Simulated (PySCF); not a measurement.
Compound: C5H5F3O (charge +1 and doublet state).
Geometry (GFN2-xTB, Å), atoms numbered from 1 in this order:
```xyz
14
C5H5F3O angstrom
C      2.8341    0.0728   -0.2389
C      1.8132   -0.7146    0.1651
O      0.4989   -0.4468    0.1911
C     -0.1512    0.6343   -0.1328
F      0.5469    1.6927   -0.4997
C     -1.5138    0.7208   -0.1130
C     -2.4310   -0.3935    0.2623
F     -3.5126   -0.4288   -0.5213
F     -1.8465   -1.6007    0.2321
H      2.7271    1.0777   -0.6185
H      3.8383   -0.3186   -0.1914
H      1.9746   -1.7254    0.5276
H     -1.9864    1.6548   -0.3940
H     -2.7922   -0.2252    1.3091
```

The hyperfine couplings belong to this conformer and change with its torsions.

As a line formula: `[CH2+][CH]O/C(F)=C\C(F)F` [radical] (charge +1).

Method: UKS B3LYP, pcH-1 on C F H O, non-relativistic, mean-field spin-orbit, GIAO in PySCF 2.14.0. The structure is a single GFN2-xTB conformer in the gas phase; no vibrational or solvent corrections. A GFN2-xTB geometry isn't a minimum of the functional, and hyperfine couplings can be far from their values at a DFT geometry, by a factor of two or more for some ions and for spin on atoms past the first row. No stability test was run, so a lower SCF solution isn't excluded.

Task: The isotropic 13C couplings are +41.4, -32.1, +27.4, -19.4, -12.0 MHz. Assign them to C1; C2; C4; C6; C7.

Result: 
```json
{"site": "C1", "a_iso (MHz)": "+27.4", "ρ(0) (bohr⁻³)": "+0.0243", "position": "a main spin site", "distance from C6 (Å)": "4.40", "spin population": "+0.38", "largest |T| (MHz)": "58.6"}
{"site": "C2", "a_iso (MHz)": "-19.4", "ρ(0) (bohr⁻³)": "-0.0173", "position": "1 bond from C1", "distance from C6 (Å)": "3.63", "spin population": "-0.03", "largest |T| (MHz)": "3.4"}
{"site": "C4", "a_iso (MHz)": "-32.1", "ρ(0) (bohr⁻³)": "-0.0286", "position": "1 bond from C6", "distance from C6 (Å)": "1.37", "spin population": "-0.03", "largest |T| (MHz)": "4.5"}
{"site": "C6", "a_iso (MHz)": "+41.4", "ρ(0) (bohr⁻³)": "+0.0368", "position": "largest spin population", "distance from C6 (Å)": "0.00", "spin population": "+0.51", "largest |T| (MHz)": "83.4"}
{"site": "C7", "a_iso (MHz)": "-12.0", "ρ(0) (bohr⁻³)": "-0.0107", "position": "1 bond from C6", "distance from C6 (Å)": "1.49", "spin population": "-0.03", "largest |T| (MHz)": "2.1"}
```

Task: Match the computed a_iso(19F) values +21.1, +4.8 MHz (means over equivalent nuclei) with the sites F5; F8/F9.

Result: 
| site | a_iso (MHz) | ρ(0) (bohr⁻³) | position | distance from C6 (Å) | bound to | spin population there | largest \|T\| (MHz) |
| --- | --- | --- | --- | --- | --- | --- | --- |
| F5 | +4.8 | +0.0011 | 2 bonds from C6 | 2.31 | C4 | -0.03 | 74.0 |
| F8/F9 | +21.1 | +0.0050 | 2 bonds from C6 | 2.36 | C7 | -0.03 | 33.9 |

ρ(0) is the spin density at the nucleus and T the dipolar tensor; entries for several nuclei are means. The largest Mulliken spin populations are on C6 (+0.51), C1 (+0.38) and O3 (+0.19). Three atoms exceed +0.15. The angles at C6 add up to 360.0°, so it is planar. Main spin sites, with 60 % or more of the largest population: C1, C6; positions count bonds from the nearest.

β density exceeds α density at some nuclei, such as C4 (-0.0286), C2 (-0.0173) and C7 (-0.0107), spin density in bohr⁻³. In a single determinant that takes different orbitals for the two spins, that is spin polarisation.

Means are taken over nuclei equivalent by connectivity, which assumes that they swap fast. H10 and H11 aren't averaged: C1 is flat or nearly so (angle sum 360°), and its turn about the short C1–C2 bond (1.35 Å) is taken as slow. The 19F value of +21.1 MHz is a mean of couplings from 10.5 to 31.6 MHz in this one geometry, not an average over conformers.

C2, the radical centre as drawn in `[CH2+][CH]O/C(F)=C\C(F)F`, holds a spin population of -0.03 out of 1.

The PySCF run behind this (14 atoms in its input) needed 62 s of wall time on one thread of Arm Neoverse V2, with a peak memory of 1 GiB. The host was shared, so the time is rough.
